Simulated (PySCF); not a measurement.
This PySCF input asks for the NMR shieldings of SMILES C[N+]1(C)CC[CH2][AlH2-]1, C$_{5}$H$_{14}$AlN; the geometry comes from PBE0-D3(BJ)/def2-SVP.

```python
import basis_set_exchange as bse
import numpy as np
from pyscf import gto, dft
from pyscf.prop import nmr

atoms = """
C    -1.254775    1.454584   -0.216917
N    -0.409118    0.296672    0.080042
C    -1.219375   -0.778250    0.662716
C     0.304322   -0.169111   -1.133691
C     1.467768   -1.080558   -0.765275
C     2.377126   -0.390276    0.259909
Al    1.175519    0.758278    1.377505
H    -2.034136    1.195405   -0.955913
H    -0.636770    2.272713   -0.608854
H    -1.741026    1.803233    0.704674
H    -1.707940   -0.415700    1.576246
H    -0.583170   -1.628358    0.938623
H    -1.987043   -1.119704   -0.054937
H    -0.415117   -0.646026   -1.826197
H     0.695983    0.731564   -1.633956
H     1.074625   -2.027958   -0.358413
H     1.987936   -1.360851   -1.698488
H     3.101880    0.258646   -0.263449
H     2.974079   -1.130290    0.816054
H     0.632027    0.233667    2.797233
H     1.310273    2.351346    1.192845
"""
names = dict.fromkeys(["C", "N", "Al", "H"], "pcSseg-1")
basis = {el: gto.basis.parse(bse.get_basis(n, elements=[el], fmt="nwchem")) for el, n in names.items()}
mol = gto.M(atom=atoms, basis=basis, charge=0, verbose=0)
mf = dft.RKS(mol, xc="HYB_GGA_XC_WP04")
mf.grids.level = 2
mf.grids.alignment = dft.numint.BLKSIZE   # the property module wants whole blocks of grid points
mf.conv_tol = 1e-9
mf.kernel()

calc = nmr.RKS(mf)   # GIAO
C = mf.mo_coeff
Co = C[:, mf.mo_occ > 0]
resp = mf.gen_response(singlet=True, hermi=2)
def vind(x):   # induced exchange potential for any number of trial vectors
    d = np.einsum("pi,xij,qj->xpq", C, 2 * x.reshape(-1, C.shape[1], Co.shape[1]), Co, optimize=True)
    return np.einsum("xpq,pi,qj->xij", resp(d - d.transpose(0, 2, 1)), C, Co, optimize=True).ravel()
mo1, _ = nmr.rhf.solve_mo1(calc, with_cphf=vind)
sigma = calc.kernel(mo1)
for i, s in enumerate(sigma):   # ppm
    print("%2d %-2s %9.2f" % (i, mol.atom_pure_symbol(i), np.trace(s) / 3))
```

**Question.** What are the results?

**Answer.** 
```
 0 C     123.24
 1 N     197.33
 2 C     126.99
 3 C     107.20
 4 C     143.65
 5 C     167.76
 6 Al    405.76
 7 H      29.51
 8 H      28.99
 9 H      29.07
10 H      29.22
11 H      28.87
12 H      29.99
13 H      29.44
14 H      29.30
15 H      30.07
16 H      29.79
17 H      31.52
18 H      31.52
19 H      28.49
20 H      28.49
```

These numbers come from an equivalent density-fitted implementation of the same equations, which agrees with the script to about 0.01 ppm for H and up to a few tenths of a ppm for heavy atoms, so last digits may differ.

**Question.** Turn these shieldings into chemical shifts. Scale: TMS for 13C (σref 172.44) and 1H (σref 31.56); 15N (σref 246.90) against NH3; AlH4- for 27Al (σref 483.51) (reference shieldings calculated alike).

**Answer.** Averaging equivalent atoms: C 3: 65.2; C 0/2: 47.3; C 4: 28.8; C 5: 4.7; N 1: 49.6; Al 6: 77.7; H 19/20: 3.07; H 7/8/9/10/11/12: 2.29; H 13/14: 2.20; H 15/16: 1.64; H 17/18: 0.05 ppm. Experimental scales use liquid or dissolved standards, which lie at an offset from isolated NH3 (liquid NH3: subtract about 20 ppm).

Size and cost of the density-fitted run: 196 basis functions, 29 s wall time on 1 thread of an Arm Neoverse V1, shared host.
